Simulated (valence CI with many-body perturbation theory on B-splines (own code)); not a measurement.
Rn⁵⁺: electric-dipole lines

Computed by configuration interaction combined with many-body perturbation theory (CI+MBPT): three valence electrons over a frozen Dirac-Fock core [Xe] 4f14 5d10, a basis of 11 s, 11 p, 9 d, 7 f, 5 g, 2 h, 1 i functions for each j, with the one-electron correlation potential Σ1 (screened to all orders), the two-electron term Σ2, the three-electron term Σ3, Breit, model QED; selected single and double excitations, second order for the rest, scaled by the run's own slope (own B-spline code, finite nucleus).

Against measured spectra of neutral and singly charged lanthanides and actinides this method errs by a few hundred cm⁻¹ within a configuration and by up to about 5,000 between configurations. No measured levels were compared; by estimate levels hold to about 250 cm⁻¹ or 0.2 % of their energy and the worst to 1 %, as in measured heavy ions of charge 2 to 7; those with d or f electrons hold less well. Core correlation moves these levels by up to 11000 cm⁻¹, and in measured spectra 5 to 20 % of such shifts remained as error; rates that hang on mixing are uncertain with them. The list stops below the first excitations out of the core.

Lines 1 to 50 of 58 in falling wavelength, among levels below 35.496 eV, chosen from the strongest by gf and those to the six lowest levels. Wavelengths and rates use the calculated energies, so an error of 400 cm⁻¹ moves a line at 2216 nm by 8.9 % and its rate by three times that or more. Electric multipoles are in the length gauge, E1 and E2 with the static RPA response of the core. Weak lines are less certain than strong ones. Lines between different terms over intervals too small for the method are left out, as are lines whose strength nearly cancels. The highest levels of a list are the least certain.

Levels are named by their leading jj configuration (3d3/2^4 stands for four electrons in 3d with j = 3/2), which in mixed levels can hold well under half, so a name can repeat and another be missing. Letters in brackets count levels of one name in rising energy.

```
λ vac (nm)                       Upper                       Lower   A (s⁻¹)  S (a.u.) with core polarisation  S without
      2216          (5f5/2 6s^2) J=5/2          (6s^2 6d3/2) J=3/2  1.30e+05                         4.17e+00   4.78e+00
      1833          (6s^2 6d5/2) J=5/2          (5f7/2 6s^2) J=7/2  2.45e+05                         4.47e+00   4.99e+00
      1526          (6s^2 6d5/2) J=5/2          (5f5/2 6s^2) J=5/2  1.97e+04                         2.07e-01   2.30e-01
     716.5          (5f5/2 6s^2) J=5/2          (6s 6p3/2^2) J=5/2  1.33e+05                         1.45e-01   1.73e-01
     664.2          (5f7/2 6s^2) J=7/2          (6s 6p3/2^2) J=5/2  2.36e+06                         2.73e+00   3.22e+00
     570.3          (6s 6p3/2^2) J=3/2          (5f5/2 6s^2) J=5/2  3.94e+05                         1.44e-01   1.50e-01
     256.7          (6s^2 7p1/2) J=1/2             (6s^2 7s) J=1/2  2.43e+08                         4.06e+00   4.31e+00
     253.0          (5f5/2 6s^2) J=5/2  (6s 6p1/2 6p3/2) J=3/2 [b]  1.94e+07                         9.32e-01   1.16e+00
     239.0          (6s^2 7p1/2) J=1/2          (6s 6p3/2^2) J=3/2  2.01e+07                         2.71e-01   2.72e-01
     219.8          (6s^2 7p1/2) J=1/2          (6s 6p3/2^2) J=1/2  1.87e+08                         1.96e+00   2.10e+00
     196.2       (6p1/2^2 6p3/2) J=3/2             (6s^2 7s) J=1/2  8.42e+07                         1.26e+00   1.35e+00
     187.8          (5f5/2 6s^2) J=5/2      (6s 6p1/2 6p3/2) J=5/2  1.49e+06                         2.93e-02   3.72e-02
     185.7       (6p1/2^2 6p3/2) J=3/2          (6s 6p3/2^2) J=3/2  3.73e+06                         4.72e-02   6.16e-02
     185.3          (6s^2 7p3/2) J=3/2             (6s^2 7s) J=1/2  5.12e+08                         6.43e+00   6.72e+00
     184.0          (5f7/2 6s^2) J=7/2      (6s 6p1/2 6p3/2) J=5/2  2.12e+07                         5.22e-01   6.50e-01
     175.9          (6s^2 7p3/2) J=3/2          (6s 6p3/2^2) J=3/2  9.95e+05                         1.07e-02   7.45e-03
     173.9       (6p1/2^2 6p3/2) J=3/2          (6s 6p3/2^2) J=1/2  4.37e+07                         4.54e-01   4.50e-01
     165.3          (6s^2 7p3/2) J=3/2          (6s 6p3/2^2) J=1/2  3.58e+08                         3.19e+00   3.41e+00
     165.0          (6s 6p1/2^2) J=1/2          (6s^2 6p3/2) J=3/2  4.77e+06                         2.12e-02   3.29e-02
     157.8          (5f5/2 6s^2) J=5/2  (6s 6p1/2 6p3/2) J=3/2 [a]  2.79e+06                         3.24e-02   4.12e-02
     156.5          (6s^2 7p1/2) J=1/2          (6s^2 6d3/2) J=3/2  1.03e+09                         3.92e+00   3.93e+00
     154.3       (6p1/2^2 6p3/2) J=3/2          (6s^2 6d5/2) J=5/2  1.17e+08                         8.49e-01   8.66e-01
     147.4          (6s^2 7p3/2) J=3/2          (6s^2 6d5/2) J=5/2  6.84e+08                         4.33e+00   4.23e+00
     131.8       (6p1/2^2 6p3/2) J=3/2          (6s^2 6d3/2) J=3/2  9.97e+06                         4.50e-02   2.97e-02
     126.8          (6s^2 7p3/2) J=3/2          (6s^2 6d3/2) J=3/2  1.58e+08                         6.35e-01   6.55e-01
     117.2       (6p1/2^2 6p3/2) J=3/2          (6s 6p3/2^2) J=5/2  4.30e+07                         1.37e-01   9.68e-02
     113.2          (6s^2 7p3/2) J=3/2          (6s 6p3/2^2) J=5/2  6.50e+08                         1.86e+00   1.88e+00
     110.1          (6s^2 7p1/2) J=1/2      (6s 6p1/2 6p3/2) J=1/2  1.29e+05                         1.70e-04   1.22e-04
     109.1  (6s 6p1/2 6p3/2) J=3/2 [a]          (6s^2 6p3/2) J=3/2  3.48e+07                         8.93e-02   1.41e-01
     101.1          (6s^2 7p1/2) J=1/2  (6s 6p1/2 6p3/2) J=3/2 [b]  4.14e+08                         4.23e-01   4.25e-01
     98.22      (6s 6p1/2 6p3/2) J=5/2          (6s^2 6p3/2) J=3/2  2.08e+08                         5.85e-01   9.56e-01
     97.28       (6p1/2^2 6p3/2) J=3/2      (6s 6p1/2 6p3/2) J=1/2  1.04e+08                         1.89e-01   3.60e-01
     94.78          (6s 6p1/2^2) J=1/2          (6s^2 6p1/2) J=1/2  4.81e+08                         4.04e-01   6.16e-01
     94.52          (6s^2 7p3/2) J=3/2      (6s 6p1/2 6p3/2) J=1/2  6.27e+07                         1.05e-01   1.64e-01
     90.18       (6p1/2^2 6p3/2) J=3/2  (6s 6p1/2 6p3/2) J=3/2 [b]  2.83e+08                         4.10e-01   6.36e-01
     86.55  (6s 6p1/2 6p3/2) J=3/2 [b]          (6s^2 6p3/2) J=3/2  3.91e+08                         5.00e-01   7.23e-01
     81.47          (6s^2 7p1/2) J=1/2  (6s 6p1/2 6p3/2) J=3/2 [a]  2.54e+07                         1.36e-02   1.34e-02
     80.89      (6s 6p1/2 6p3/2) J=1/2          (6s^2 6p3/2) J=3/2  6.70e+08                         3.50e-01   5.34e-01
     80.25       (6p1/2^2 6p3/2) J=3/2      (6s 6p1/2 6p3/2) J=5/2  1.06e+09                         1.08e+00   1.81e+00
     78.36          (6s^2 7p3/2) J=3/2      (6s 6p1/2 6p3/2) J=5/2  1.11e+09                         1.06e+00   1.35e+00
     74.21       (6p1/2^2 6p3/2) J=3/2  (6s 6p1/2 6p3/2) J=3/2 [a]  5.65e+08                         4.56e-01   6.77e-01
     73.23  (6s 6p1/2 6p3/2) J=3/2 [a]          (6s^2 6p1/2) J=1/2  1.43e+07                         1.11e-02   1.69e-02
     72.59          (6s^2 7p3/2) J=3/2  (6s 6p1/2 6p3/2) J=3/2 [a]  1.56e+08                         1.17e-01   1.70e-01
     70.87          (6s 6p3/2^2) J=5/2          (6s^2 6p3/2) J=3/2  9.04e+07                         9.53e-02   6.49e-02
     66.43          (6s^2 6d3/2) J=3/2          (6s^2 6p3/2) J=3/2  2.39e+07                         1.38e-02   4.31e-03
     65.02          (6s^2 7p1/2) J=1/2          (6s 6p1/2^2) J=1/2  1.73e+07                         4.70e-03   5.92e-03
     62.34  (6s 6p1/2 6p3/2) J=3/2 [b]          (6s^2 6p1/2) J=1/2  2.87e+09                         1.37e+00   2.06e+00
     61.88          (6s^2 6d5/2) J=5/2          (6s^2 6p3/2) J=3/2  1.49e+10                         1.05e+01   1.37e+01
     60.31       (6p1/2^2 6p3/2) J=3/2          (6s 6p1/2^2) J=1/2  1.54e+09                         6.67e-01   9.73e-01
     59.34      (6s 6p1/2 6p3/2) J=1/2          (6s^2 6p1/2) J=1/2  1.26e+10                         2.60e+00   3.78e+00
```

The run behind this needed 2.4 min of wall time on one thread of Intel Xeon at 2.3 GHz. The host was shared with other jobs, which can slow a run.
